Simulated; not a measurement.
Species: Bh IV. Configuration: [Rn] 5f14 6d4 (the NIST ground configuration). All-electron calculation, non-relativistic Kohn-Sham, PBE, spin-polarised, spherical densities, point nucleus; open shells are filled with parallel spins first (spin-orbit coupling, left out, can overturn this in heavy ions); relativity is left out, which matters for an element this heavy. Program: a radial shooting solver on a logarithmic mesh with Libxc functionals.

Local quantities along the radius. ELF = 1/(1 + alpha^2) is the electron localisation function; alpha = (tau - tau_W)/tau_unif compares the Pauli kinetic energy density with that of the uniform gas (summed over spins); s = |grad rho|/(2 (3 pi^2)^(1/3) rho^(4/3)) is the reduced gradient.

r (bohr)	ELF	alpha	s
0.001339	0.999	0.03056	0.3955
0.001815	0.999	0.03506	0.4088
0.00246	0.998	0.04225	0.4273
0.003308	0.997	0.05403	0.4525
0.004483	0.994	0.07594	0.4884
0.006027	0.986	0.1183	0.5365
0.008168	0.956	0.2150	0.6003
0.01098	0.837	0.4408	0.6620
0.01488	0.530	0.9424	0.6543
0.02001	0.339	1.398	0.4716
0.02712	0.472	1.057	0.2762
0.03675	0.685	0.6779	0.2996
0.04941	0.630	0.7665	0.4016
0.06697	0.403	1.218	0.3508
0.09004	0.524	0.9530	0.2176
0.122	0.645	0.7419	0.3336
0.1641	0.379	1.279	0.3410
0.2223	0.570	0.8680	0.1844
0.2989	0.683	0.6813	0.4291
0.4051	0.247	1.747	0.4329
0.5491	0.644	0.7434	0.1937
0.7382	0.617	0.7878	0.4683
1	0.359	1.336	0.5385
1.345	0.577	0.8555	0.5333
1.823	0.617	0.7887	0.8903
2.451	0.316	1.471	1.638
3.322	0.058	4.023	3.563
4.466	0.003	17.60	10.32
6.053	0.000	191.3	48.11

On this mesh the ELF has minima near r = 0.020, 0.067, 0.16, 0.41, 1.0 bohr, which separate the shells, and maxima near 0.042 (0.70), 0.12 (0.64), 0.26 (0.70), 0.63 (0.71), 1.6 (0.65).

Time and hardware: the run behind this took 0.26 s of wall time on one thread (processor not recorded).
